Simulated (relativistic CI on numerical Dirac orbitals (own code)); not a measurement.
Line list: Forbidden lines, Md X

Calculated at this level of theory: Dirac-Coulomb-Breit CI, KLI orbitals optimised for each configuration, model QED, unscaled Slater integrals (own radial code, finite nucleus).

CI space (outside the closed core [Kr] 4d10 4f14 5p6 5d10 6p6): 5s²5f⁶6s², 5s²5f⁸, 5s²5f⁷6s, 5s²5f⁵6s²7s, 5s²5f⁴6s²7s², 5s²5f⁵6s²8s, 5s²5f⁶7s², 5f⁸6s². Levels of other configurations are missing.

| λ vac (nm) | Lower | Upper | Type | A (s⁻¹) | E lower (eV) | E upper (eV) |
| --- | --- | --- | --- | --- | --- | --- |
| 266.10 | 5s²5f⁶6s² ⁷F3 [4] | 5s²5f⁶6s² ⁵G2 [23] | M1 | 1.80e+02 | 2.9163 | 7.5756 |
| 269.14 | 5s²5f⁶6s² ⁷F1 [2] | 5s²5f⁶6s² ³F2 [11] | M1 | 2.04e+02 | 1.2124 | 5.8191 |
| 280.58 | 5s²5f⁶6s² ⁷F4 [5] | 5s²5f⁶6s² ⁵G3 [26] | M1 | 3.69e+02 | 3.4828 | 7.9016 |
| 303.84 | 5s²5f⁶6s² ⁷F6 [7] | 5s²5f⁶6s² ⁵H7 [27] | M1 | 3.32e+01 | 3.8632 | 7.9438 |
| 316.03 | 5s²5f⁶6s² ⁷F2 [3] | 5s²5f⁶6s² ⁵H3 [12] | M1 | 1.31e+02 | 2.1854 | 6.1086 |
| 341.21 | 5s²5f⁶6s² ⁷F2 [3] | 5s²5f⁶6s² ³F2 [11] | M1 | 8.01e+01 | 2.1854 | 5.8191 |
| 344.01 | 5s²5f⁶6s² ⁷F6 [7] | 5s²5f⁶6s² ⁵G5 [22] | M1 | 1.03e+02 | 3.8632 | 7.4673 |
| 348.54 | 5s²5f⁶6s² ⁷F3 [4] | 5s²5f⁶6s² ⁵H4 [16] | M1 | 7.65e+01 | 2.9163 | 6.4736 |
| 364.82 | 5s²5f⁶6s² ⁷F3 [4] | 5s²5f⁶6s² ⁵D2 [13] | M1 | 2.33e+02 | 2.9163 | 6.3148 |
| 388.39 | 5s²5f⁶6s² ⁷F3 [4] | 5s²5f⁶6s² ⁵H3 [12] | M1 | 9.84e+01 | 2.9163 | 6.1086 |
| 414.56 | 5s²5f⁶6s² ⁷F4 [5] | 5s²5f⁶6s² ⁵H4 [16] | M1 | 1.25e+02 | 3.4828 | 6.4736 |
| 418.82 | 5s²5f⁶6s² ⁷F2 [3] | 5s²5f⁶6s² ⁷F1 [10] | M1 | 3.61e+02 | 2.1854 | 5.1457 |
| 426.57 | 5s²5f⁶6s² ⁷F4 [5] | 5s²5f⁶6s² ⁵H5 [15] | M1 | 3.98e+01 | 3.4828 | 6.3894 |
| 461.65 | 5s²5f⁶6s² ⁷F1 [10] | 5s²5f⁶6s² ⁵D0 [25] | M1 | 4.96e+02 | 5.1457 | 7.8314 |
| 483.80 | 5s²5f⁶6s² ⁷F1 [2] | 5s²5f⁶6s² ⁷F0 [6] | M1 | 5.29e+02 | 1.2124 | 3.7752 |
| 493.77 | 5s²5f⁶6s² ⁷F5 [8] | 5s²5f⁶6s² ⁵H5 [15] | M1 | 1.18e+02 | 3.8784 | 6.3894 |
| 494.14 | 5s²5f⁶6s² ⁷F6 [7] | 5s²5f⁶6s² ⁵L7 [14] | M1 | 5.04e+01 | 3.8632 | 6.3723 |
| 691.96 | 5s²5f⁶6s² ⁵L6 [9] | 5s²5f⁶6s² ⁵L6 [17] | M1 | 1.48e+02 | 5.1310 | 6.9228 |
| 977.97 | 5s²5f⁶6s² ⁷F6 [7] | 5s²5f⁶6s² ⁵L6 [9] | M1 | 5.04e+01 | 3.8632 | 5.1310 |
| 998.79 | 5s²5f⁶6s² ⁵L6 [9] | 5s²5f⁶6s² ⁵L7 [14] | M1 | 2.97e+01 | 5.1310 | 6.3723 |

Terms are leading LS components. Brackets give the number of a level in order of energy, since labels repeat. The list gives strong lines, with weight on those to low levels, among the lowest 200 of 2733 levels, so that lines to higher ones, which can be the strongest, are missing. Levels whose partners in the same complex of configurations lie outside the list can be far off, and so can their lines. Rates are taken at the computed energies, electric ones in the length gauge.

At this charge energies of transitions that change n are usually good to better than 1 %, and those within a shell (Δn = 0) to a few per cent. Terms inside the open d or f shell come out 10 to 20 % too wide with unscaled integrals. Levels and lines within the n = 5 or 6 shells can be off by up to 10 % or somewhat more, and those that change n by about 2 %, since core polarisation is missing.

LS names give the leading component of a level, which can be under half, so a name can repeat, a term be missing and a line seem to break the LS rules.

The calculation behind this took 1.3 s on one thread (processor not recorded).
